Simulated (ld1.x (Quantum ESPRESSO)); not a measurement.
Values are calculated unless marked as measured or tabulated.
## Hardness and transferability of assorted potentials

Generated with ld1.x 7.5 (TM, RRKJ, ultrasoft, PAW), atompaw 4.2 or ONCVPSP 4.0.1. The cutoff is in Ry: for ld1.x and atompaw files where the sum of valence levels is converged to 10 mRy in a Bessel basis, for ONCV files where the hardest occupied wave has 1 mHa per electron of residual kinetic energy. The error is the largest all-electron minus pseudo excitation energy over each file’s own four to seven test configurations (ionisations up to +4, promotions, holes and added fractions of an electron), all of which were solved. The labels leave out finer settings (local radius, basis sizes, second energies), which also bear on the numbers. Spin-polarised tests are not counted. The rows are a selection from randomly drawn settings: files with unsolved tests, undetermined cutoffs or missed reference levels are left out.

A true bound ghost makes a file unfit for plane-wave use even where its test errors are small: the radial tests pick states by their node count and pass the ghost by.

```tsv
element	potential	cutoff (Ry)	largest error (meV)	bound ghosts
Al	ultrasoft, Wu–Cohen, scalar-relativistic, rc 2.00/2.10/1.95 (spd), local smoothed, core correction yes, reference 3s1 3p0	6	+6.9	none
Cl	TM, PBE, scalar-relativistic, rc 1.00/1.15 (sp), local smoothed, core correction no, reference 3s1.5 3p5.5	100	+286	none
Sc	TM, PBE, scalar-relativistic, rc 2.75/4.20/2.65 (spd), local s, core correction yes, reference 3d1 4s2 4p0	30	-74	none
Sc	TM, PBEsol, scalar-relativistic, rc 2.75/2.80/2.25/2.95 (spdf), local s, core correction no, reference 3d1 4s2 4p0	40	+107	none
Zr	TM semilocal, LDA (PZ), scalar-relativistic, rc 3.20/1.25/1.60 (spd), local s, core correction yes, reference 4p6 4d2 5s2 5p0	55	+102	none
In	TM semilocal, BLYP, scalar-relativistic, rc 1.55/2.55 (sp), local p, core correction yes, reference 5s2 5p0	35	-106	none
```

(1) Fill in the row for Pb: TM, PBEsol, fully relativistic, rc 2.15/2.70/1.26 (spd), local s, core correction yes, reference 5d10 6s2 6p2.

(2) Fill in the row for Tc: ultrasoft, PBE, scalar-relativistic, rc 3.25/3.20/1.45 (spd), local smoothed, core correction no, reference 4d5 5s1.75 5p0.

(3) Fill in the row for Rn: TM, PBEsol, fully relativistic, rc 1.45/2.00/1.35 (spd), local smoothed, core correction no, reference 5d10 6s2 6p5.

Results:

(1) cutoff 80 Ry, largest error -91 meV, bound ghosts: none.

(2) cutoff 50 Ry, largest error -89 meV, bound ghosts: none.

(3) cutoff 80 Ry, largest error -204 meV, bound ghosts: s.

Run times: 9 timed runs behind this took 0.74 to 3.9 s of wall time each (median 1.7 s), on one thread (processor not recorded).
